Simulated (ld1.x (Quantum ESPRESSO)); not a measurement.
**Building the PAW potential for Ra (Z = 88) (PBEsol, fully relativistic).**

| Quantity | Value |
| --- | --- |
| Element | Ra |
| Generator | ld1.x (Quantum ESPRESSO) 7.5 |
| Type | PAW |
| Functional | PBEsol |
| Relativity | fully relativistic |
| Frozen core | [Rn] |
| Valence charge | 2 |
| Reference configuration | 6d0 7s1.75 7p0.25 |
| Partial waves | 7s (bound): rcut 2.10, rcutus 2.20 bohr; 7s channel at 0.7 Ry: rcut 2.10, rcutus 2.20 bohr; 7p (bound): rcut 3.60, rcutus 4.20 bohr; 7p channel at 0.9 Ry: rcut 3.60, rcutus 4.20 bohr; 6d (bound, empty): rcut 3.65, rcutus 4.75 bohr; 6d channel at 0.3 Ry: rcut 3.65, rcutus 4.75 bohr |
| Local potential | all-electron potential smoothed inside 3.80 bohr (lloc = -1) |
| Core correction | Bessel-smoothed model core, default radius (core density twice the valence density) |
| Augmentation charge | PSQ, inside the norm-conserving radii |

Open shells are filled in proportion to 2j + 1 (rel_dist='average').

All-electron outer shells of the reference configuration (PBEsol, scalar-relativistic, ld1.x):

```
shell  level (eV)  outermost node (bohr)  outermost maximum (bohr)
   6s      -35.39                   0.86                      1.51
   6p      -16.96                   0.98                      1.84
   7s       -3.51                   2.00                      4.05
   6d       -1.56                   1.22                      3.00
   7p       -1.16                   2.56                      5.67
```

**Question.** Does the generator finish with these settings?

**Answer.** No. ld1.x (Quantum ESPRESSO) 7.5 stopped with "compute_chi: n is too large": near the origin the numerical χ = (ε − T − V_loc)φ did not join its small-r series within 0.05 bohr.

Timing: the calculation behind this lasted 0.65 s of wall time on one thread (processor not recorded).
